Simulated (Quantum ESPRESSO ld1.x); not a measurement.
Lr+, configuration [Rn] 5f14 7s1 6f1 (not the ground configuration). Method: scalar-relativistic Kohn-Sham, relativistic LDA (MacDonald-Vosko exchange, VWN5 correlation), spin-unpolarised, spherical densities, point nucleus; computed with ld1.x of Quantum ESPRESSO 7.5.

Radial electron density D(r) = 4 pi r^2 rho(r):

```
   r/bohr * D(r) (the largest magnitude, 209, reaches the edge; | marks zero)
0.0009773 |          *
 0.001156 |            *
 0.001379 |              *
 0.001631 |                 *
 0.001945 |                    *
 0.002319 |                        *
 0.002743 |                           *
 0.003271 |                               *
   0.0039 |                                  *
 0.004614 |                                     *
 0.005502 |                                       *
  0.00656 |                                        *
  0.00776 |                                       *
 0.009254 |                                      *
  0.01095 |                                    *
  0.01305 |                                  *
  0.01557 |                                  *
  0.01841 |                                     *
  0.02196 |                                         *
  0.02618 |                                                *
  0.03097 |                                                    *
  0.03693 |                                                      *
  0.04404 |                                                   *
  0.05209 |                                              *
  0.06212 |                                           *
  0.07348 |                                             *
  0.08762 |                                                  *
   0.1045 |                                                     *
   0.1236 |                                                *
   0.1474 |                                       *
   0.1757 |                                  *
   0.2079 |                                     *
   0.2479 |                                        *
   0.2933 |                                   *
   0.3497 |                        *
    0.417 |                *
   0.4933 |              *
   0.5882 |              *
   0.7014 |            *
   0.8297 |         *
   0.9893 |      *
     1.18 |    *
    1.396 |  *
    1.664 | *
    1.968 |*
    2.347 |*
    2.799 *
    3.311 *
    3.948 *
    4.708 *
    5.569 *
    6.641 *
    7.919 *
    9.368 *
    11.17 *
    13.21 *
    15.76 *
    18.79 *
    22.23 *
```

D(r) has 6 maxima, at r = 0.00667, 0.0358, 0.102, 0.244, 0.556, 7.08 bohr, and minima at 0.0144, 0.0631, 0.176, 0.489, 5.80 bohr, inside which lie 1.81, 10.64, 30.22, 63.32, 101.21 electrons.

Cost: the calculation behind this took 1.1 s of wall time on one thread (processor not recorded).
